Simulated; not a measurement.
# Nudged elastic band run: PH3C18

Input:

```yaml
crystal:
  lattice:
    - [7.398, 0.0, 0.0]
    - [-3.699, 6.406856, 0.0]
    - [0.0, 0.0, 11.0]
  atoms:
    - { symbol: C, position: [0.0002396, 0.01402236, 0.06088026] }
    - { symbol: C, position: [0.22360012, 0.12568447, 0.06097413] }
    - { symbol: C, position: [0.00140238, 0.34793302, 0.06106267] }
    - { symbol: C, position: [0.22242077, 0.45844496, 0.06102256] }
    - { symbol: C, position: [0.00083204, 0.68008022, 0.06091823] }
    - { symbol: C, position: [0.22300116, 0.79118775, 0.06099536] }
    - { symbol: C, position: [0.33469014, 0.01457462, 0.06103996] }
    - { symbol: C, position: [0.55571998, 0.12509509, 0.06112519] }
    - { symbol: C, position: [0.33409873, 0.34672701, 0.0610138] }
    - { symbol: C, position: [0.55630033, 0.45782658, 0.06099732] }
    - { symbol: C, position: [0.33349808, 0.68063877, 0.06101662] }
    - { symbol: C, position: [0.55689068, 0.79233645, 0.06099978] }
    - { symbol: C, position: [0.66744959, 0.01341466, 0.06111184] }
    - { symbol: C, position: [0.88969047, 0.12451979, 0.06103308] }
    - { symbol: C, position: [0.66685393, 0.34730243, 0.06109684] }
    - { symbol: C, position: [0.89028054, 0.4590354, 0.06104525] }
    - { symbol: C, position: [0.66802509, 0.68124123, 0.06086606] }
    - { symbol: C, position: [0.88910938, 0.79178517, 0.0608415] }
    - { symbol: P, position: [0.8933574, 0.81039149, 0.3783803] }
    - { symbol: H, position: [0.7594224, 0.88421325, 0.33458446] }
    - { symbol: H, position: [0.74665843, 0.59958377, 0.34481902] }
    - { symbol: H, position: [0.80843236, 0.78077532, 0.49863035] }
basis:
  ecutwfc: 420.0
kpoints:
  mp_grid: { grid: [2, 2, 1] }
hamiltonian:
  xc: pbesol
  pseudopotentials: { kind: paw, paw: { folder: soft_1 } }
scf:
  occupations: { method: fermi_dirac, width: 0.05 }
  lower_state_search: "off"
neb:
  images: 5
  f_tol: 0.05
  initial_path: idpp
  max_iterations: 36
  final_atoms:
    - { symbol: C, position: [-0.02002559, -0.01081807, 0.05872372] }
    - { symbol: C, position: [0.20152708, 0.09998252, 0.05884158] }
    - { symbol: C, position: [-0.02102353, 0.32250132, 0.05886301] }
    - { symbol: C, position: [0.2025374, 0.43428066, 0.0588476] }
    - { symbol: C, position: [-0.02005242, 0.65685023, 0.05875151] }
    - { symbol: C, position: [0.20155765, 0.76762375, 0.05886493] }
    - { symbol: C, position: [0.31233851, -0.01081617, 0.05890088] }
    - { symbol: C, position: [0.53591306, 0.1009666, 0.05890985] }
    - { symbol: C, position: [0.31333672, 0.32355421, 0.05885488] }
    - { symbol: C, position: [0.53491489, 0.43435045, 0.05882808] }
    - { symbol: C, position: [0.31336528, 0.65586527, 0.05886725] }
    - { symbol: C, position: [0.53488904, 0.76661564, 0.05883303] }
    - { symbol: C, position: [0.64663835, -0.00983329, 0.05888278] }
    - { symbol: C, position: [0.86820862, 0.10095817, 0.05883901] }
    - { symbol: C, position: [0.64666369, 0.32255053, 0.05888087] }
    - { symbol: C, position: [0.86818181, 0.43329705, 0.05885205] }
    - { symbol: C, position: [0.64567881, 0.65585506, 0.05871614] }
    - { symbol: C, position: [0.86918412, 0.76760641, 0.05862478] }
    - { symbol: P, position: [0.96827649, 0.82132269, 0.39447533] }
    - { symbol: H, position: [1.0521231, 0.9988196, 0.47369381] }
    - { symbol: H, position: [1.04339839, 0.71620325, 0.47092666] }
    - { symbol: H, position: [1.15422035, 0.91152327, 0.32193133] }
  order_check: true
```

Run as:

```bash
$ dft run input.yaml --threads 1 --pin off --max-ram 3072MiB --backend cpu --events-out ev --progress --plain --runs-dir out
```

Output, in part (warnings, iteration lines):

```
NEB end point (image 0): max|allowed force component| = 1.839e-2 eV/Å (the criterion of neb.relax_end_points is 1.000e-2)
NEB end point (image 6): max|allowed force component| = 1.902e-2 eV/Å (the criterion of neb.relax_end_points is 1.000e-2)
NEB iter   1: max|band force component| = 1.173e0 eV/Å  barrier→ = 0.1436 eV  barrier← = 0.1339 eV  Δτ_max = 0.1994 Å  (78 SCF iters)
NEB iter   2: max|band force component| = 4.605e-1 eV/Å  barrier→ = 0.0323 eV  barrier← = 0.0226 eV  CI = image 3  Δτ_max = 0.0889 Å  (48 SCF iters)
NEB iter   3: max|band force component| = 9.935e-2 eV/Å  barrier→ = 0.0239 eV  barrier← = 0.0142 eV  CI = image 3  Δτ_max = 0.0705 Å  (38 SCF iters)
NEB iter   4: max|band force component| = 3.619e-2 eV/Å  barrier→ = 0.0223 eV  barrier← = 0.0126 eV  CI = image 3  CI's point: of a kind that is not told: the force calls were inconclusive, a negative curvature could not be distinguished from the path's own, the only one lies far off the path, or fixed occupations may fill a level only in part  Δτ_max = 0.0000 Å  (428 SCF iters)
```

The run converged. By the program's own check the climbing image is of a kind that is not told: the force calls were inconclusive, a negative curvature could not be distinguished from the path's own, the only one lies far off the path, or fixed occupations may fill a level only in part (lowest curvatures found: -0.05 and -0.00 eV/Å²). Limits of this set-up: coarse k mesh, slab without dipole correction, no dispersion correction for a molecule that may bind weakly, PAW files made for another functional.

Final band:

| image | path coordinate (Å) | energy (eV) |
| --- | --- | --- |
| 0 | 0.00 | 0.000 |
| 1 | 0.99 | 0.006 |
| 2 | 1.98 | 0.017 |
| 3 | 2.96 | 0.022 |
| 4 | 3.90 | 0.021 |
| 5 | 4.83 | 0.014 |
| 6 | 5.77 | 0.010 |

Run time: 9 min on 1 thread of Arm Neoverse V1, with other jobs on the host, peak memory 0.94 GiB.
